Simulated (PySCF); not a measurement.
C3H7BeBr (SMILES C[CH](C)[Be][Br]), singlet, at a GFN2-xTB geometry (such geometries of metal compounds can be far from the true shape); M062X/6-31G, ddCOSMO(tetrahydrofuran) run with PySCF.

PySCF was given this input:
```python
from pyscf import gto, scf, dft, solvent

mol = gto.Mole()
mol.atom = '''
    Be   -0.249683    0.047930   -0.042665
    Br    1.158430    0.807090    1.066001
    C    -1.520780   -0.621283   -1.029897
    C    -1.856314   -2.088872   -0.695964
    C    -1.241479   -0.530822   -2.543740
    H    -2.468432   -0.080602   -0.889318
    H    -2.680724   -2.437864   -1.319240
    H    -1.003754   -2.739627   -0.878188
    H    -2.151387   -2.200134    0.345273
    H    -1.086039    0.499557   -2.856436
    H    -2.085867   -0.930440   -3.106975
    H    -0.358667   -1.104917   -2.816879
'''
mol.basis = '6-31g'
mol.charge = 0
mol.spin = 0
mol.verbose = 4
mol.build()

mf = dft.RKS(mol)
mf.xc = 'm062x'
mf = mf.ddCOSMO()
mf.with_solvent.eps = 7.4257
mf.kernel()
```

The log (banner, timings and long lists left out):

```
PySCF version 2.14.0

[INPUT] verbose = 4
[INPUT] num. atoms = 12
[INPUT] num. electrons = 64
[INPUT] charge = 0
[INPUT] spin (= nelec alpha-beta = 2S) = 0
[INPUT] symmetry False subgroup None
[INPUT] Mole.unit = angstrom
[INPUT] Symbol           X                Y                Z      unit          X                Y                Z       unit  Magmom
[...]
nuclear repulsion = 241.297811662316
number of shells = 45
number of NR pGTOs = 206
number of NR cGTOs = 77
basis = 6-31g
ecp = {}

******** <class 'pyscf.solvent._attach_solvent.ddCOSMORKS'> ********
method = ddCOSMORKS
initial guess = minao
damping factor = 0
level_shift factor = 0
DIIS = <class 'pyscf.scf.diis.CDIIS'>
diis_start_cycle = 1
diis_space = 8
diis_damp = 0
SCF conv_tol = 1e-09
SCF conv_tol_grad = None
SCF max_cycles = 50
direct_scf = True
direct_scf_tol = 1e-13
XC library pyscf.dft.libxc version 7.1.2
    S. Lehtola, C. Steigemann, M. J. T. Oliveira, and M. A. L. Marques,  SoftwareX 7, 1–5 (2018)
XC functionals = m062x
    Y. Zhao and D. G. Truhlar,  Theor. Chem. Acc. 120, 215 (2008)
    Y. Zhao and D. G. Truhlar,  Theor. Chem. Acc. 120, 215 (2008)
radial grids:
    Treutler-Ahlrichs [JCP 102, 346 (1995); DOI:10.1063/1.469408] (M4) radial grids

becke partition: Becke, JCP 88, 2547 (1988); DOI:10.1063/1.454033
pruning grids: <function nwchem_prune>
grids dens level: 3
symmetrized grids: False
atomic radii adjust function: <function treutler_atomic_radii_adjust>
small_rho_cutoff = 0
******** <class 'pyscf.solvent.ddcosmo.ddCOSMO'> ********
lebedev_order = 17 (110 grids per sphere)
lmax = 6
eta = 0.1
eps = 7.4257
frozen = False
equilibrium_solvation = False
radial grids:
    Treutler-Ahlrichs [JCP 102, 346 (1995); DOI:10.1063/1.469408] (M4) radial grids

becke partition: Becke, JCP 88, 2547 (1988); DOI:10.1063/1.454033
pruning grids: <function nwchem_prune>
grids dens level: 3
symmetrized grids: False
atomic radii adjust function: <function treutler_atomic_radii_adjust>
Set gradient conv threshold to 3.16228e-05
Initial guess from minao.
tot grids = 145160
tot grids = 145156
ddCOSMO E_diel = -0.00229113313535669
Solvent Energy = -0.00229113313535669
init E= -2706.44652670096
[...]
ddCOSMO E_diel = -0.0151139410226713
Solvent Energy = -0.0151139410226713
cycle= 1 E= -2707.03983857275  delta_E= -0.593  |g|= 0.374  |ddm|= 2.98
[...]
ddCOSMO E_diel = -0.0112737712149046
Solvent Energy = -0.0112737712149046
cycle= 2 E= -2707.05790159866  delta_E= -0.0181  |g|= 0.272  |ddm|= 0.703
[...]
ddCOSMO E_diel = -0.0130960961550626
Solvent Energy = -0.0130960961550626
cycle= 3 E= -2707.07174170443  delta_E= -0.0138  |g|= 0.0287  |ddm|= 0.264
[...]
ddCOSMO E_diel = -0.0136107890485952
Solvent Energy = -0.0136107890485952
cycle= 4 E= -2707.07196487375  delta_E= -0.000223  |g|= 0.0159  |ddm|= 0.0512
[...]
ddCOSMO E_diel = -0.0135392359755553
Solvent Energy = -0.0135392359755553
cycle= 5 E= -2707.07202376554  delta_E= -5.89e-05  |g|= 0.00152  |ddm|= 0.019
[...]
ddCOSMO E_diel = -0.0135312208429969
Solvent Energy = -0.0135312208429969
cycle= 6 E= -2707.07202458991  delta_E= -8.24e-07  |g|= 0.000707  |ddm|= 0.00339
[...]
ddCOSMO E_diel = -0.0135365466604405
Solvent Energy = -0.0135365466604405
cycle= 7 E= -2707.07202473247  delta_E= -1.43e-07  |g|= 0.000164  |ddm|= 0.000949
[...]
ddCOSMO E_diel = -0.0135401178881763
Solvent Energy = -0.0135401178881763
cycle= 8 E= -2707.07202474246  delta_E= -9.99e-09  |g|= 2.32e-05  |ddm|= 0.000336
[...]
ddCOSMO E_diel = -0.0135397154306648
Solvent Energy = -0.0135397154306648
cycle= 9 E= -2707.07202474284  delta_E= -3.74e-10  |g|= 3.67e-06  |ddm|= 8.52e-05
[...]
ddCOSMO E_diel = -0.0135397845149805
Solvent Energy = -0.0135397845149805
Extra cycle  E= -2707.07202474286  delta_E= -2.18e-11  |g|= 2.15e-06  |ddm|= 1.52e-05
converged SCF energy = -2707.07202474286
```
